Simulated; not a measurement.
All-electron atom: Ca V in [Ne] 3s2 3p3 4p1 (not the ground configuration). Method: Dirac Kohn-Sham, LDA (Slater exchange, Perdew-Wang correlation), spin-unpolarised, spherical densities, finite nucleus; open shells are shared between the two j in proportion to 2j + 1; Fermi nuclear charge, rms radius 3.4776 fm; computed with a radial shooting solver on a logarithmic mesh with Libxc functionals.

Radial electron density D(r) = 4 pi r^2 rho(r):

```
   r/bohr * D(r) (the largest magnitude, 24.3, reaches the edge; | marks zero)
  0.00323 |*
 0.003672 | *
 0.004207 | *
 0.004781 |  *
 0.005434 |   *
 0.006176 |    *
 0.007019 |     *
 0.007978 |      *
  0.00914 |        *
  0.01039 |          *
  0.01181 |             *
  0.01342 |               *
  0.01525 |                   *
  0.01733 |                      *
  0.01986 |                           *
  0.02257 |                               *
  0.02565 |                                   *
  0.02916 |                                        *
  0.03314 |                                            *
  0.03766 |                                                *
   0.0428 |                                                  *
  0.04904 |                                                    *
  0.05574 |                                                    *
  0.06335 |                                                   *
    0.072 |                                                *
  0.08183 |                                             *
    0.093 |                                         *
   0.1066 |                                       *
   0.1211 |                                     *
   0.1376 |                                      *
   0.1564 |                                         *
   0.1778 |                                             *
   0.2021 |                                                  *
   0.2315 |                                                     *
   0.2631 |                                                      *
   0.2991 |                                                   *
   0.3399 |                                             *
   0.3863 |                                     *
   0.4391 |                            *
    0.503 |                   *
   0.5717 |              *
   0.6498 |            *
   0.7385 |           *
   0.8394 |            *
    0.954 |            *
    1.084 |           *
    1.242 |         *
    1.412 |      *
    1.605 |   *
    1.824 |  *
    2.073 | *
    2.356 |*
    2.699 |*
    3.068 |*
    3.486 |*
    3.963 *
    4.504 *
    5.119 *
    5.864 *
    6.665 *
```

D(r) has 3 maxima, at r = 0.0527, 0.255, 0.917 bohr, and minima at 0.123, 0.698 bohr, inside which lie 2.15, 10.45 electrons.

The run behind this needed 0.08 s of wall time on one thread (processor not recorded).
